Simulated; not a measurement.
Values are calculated unless marked as measured or tabulated.
Ionisation of Cm81+, [Ne] 3s2 3p3, to Cm82+, [Ne] 3s2 3p2, under several functionals. Dirac Kohn-Sham, spin-unpolarised, spherical densities, finite nucleus; open shells fill j = l - 1/2 first; a radial shooting solver on a logarithmic mesh with Libxc functionals.

[
 {"functional": "exchange-only B88", "E(Cm81+) (hartree)": "-22450.7052", "Exc (hartree)": "-236.9079", "IE (eV)": "11284.2", "-e(HOMO) (eV)": "11199.2", "<r> HOMO (bohr)": "0.1360", "IE error (eV)": "+14.2"},
 {"functional": "AM05", "E(Cm81+) (hartree)": "-22436.3570", "Exc (hartree)": "-222.4574", "IE (eV)": "11282.6", "-e(HOMO) (eV)": "11197.6", "<r> HOMO (bohr)": "0.1360", "IE error (eV)": "+12.6"},
 {"functional": "RPBE", "E(Cm81+) (hartree)": "-22451.1022", "Exc (hartree)": "-237.3011", "IE (eV)": "11284.9", "-e(HOMO) (eV)": "11200.1", "<r> HOMO (bohr)": "0.1360", "IE error (eV)": "+14.9"},
 {"functional": "SOGGA", "E(Cm81+) (hartree)": "-22443.0330", "Exc (hartree)": "-229.1800", "IE (eV)": "11283.2", "-e(HOMO) (eV)": "11198.3", "<r> HOMO (bohr)": "0.1360", "IE error (eV)": "+13.2"},
 {"functional": "revPBE", "E(Cm81+) (hartree)": "-22450.8335", "Exc (hartree)": "-237.0309", "IE (eV)": "11284.9", "-e(HOMO) (eV)": "11200.1", "<r> HOMO (bohr)": "0.1360", "IE error (eV)": "+14.9"},
 {"functional": "BLYP", "E(Cm81+) (hartree)": "-22451.5024", "Exc (hartree)": "-237.7053", "IE (eV)": "11285.8", "-e(HOMO) (eV)": "11200.7", "<r> HOMO (bohr)": "0.1360", "IE error (eV)": "+15.8"},
 {"functional": "XLYP", "E(Cm81+) (hartree)": "-22452.6619", "Exc (hartree)": "-238.8724", "IE (eV)": "11286.1", "-e(HOMO) (eV)": "11201.0", "<r> HOMO (bohr)": "0.1360", "IE error (eV)": "+16.1"},
 {"functional": "exchange-only LDA", "E(Cm81+) (hartree)": "-22432.2872", "Exc (hartree)": "-218.3733", "IE (eV)": "11279.3", "-e(HOMO) (eV)": "11194.1", "<r> HOMO (bohr)": "0.1360", "IE error (eV)": "+9.3"}
]

NIST Atomic Spectra Database: 11270 eV (theoretical). Closest: exchange-only LDA. The Delta-SCF values span 6.74 eV, the total energies 20.37 hartree. The highest occupied level is 3p3/2. Spin polarisation and multiplet splitting are left out, so open shells lie too high by an amount that depends on their filling.

Beside tabulated values, note that spin-unpolarised runs miss the spin-polarisation part of the exchange energy of open shells.

Run times: 16 timed runs behind this needed 0.03 to 0.04 s of wall time each (median 0.04 s), on one thread (processor not recorded).
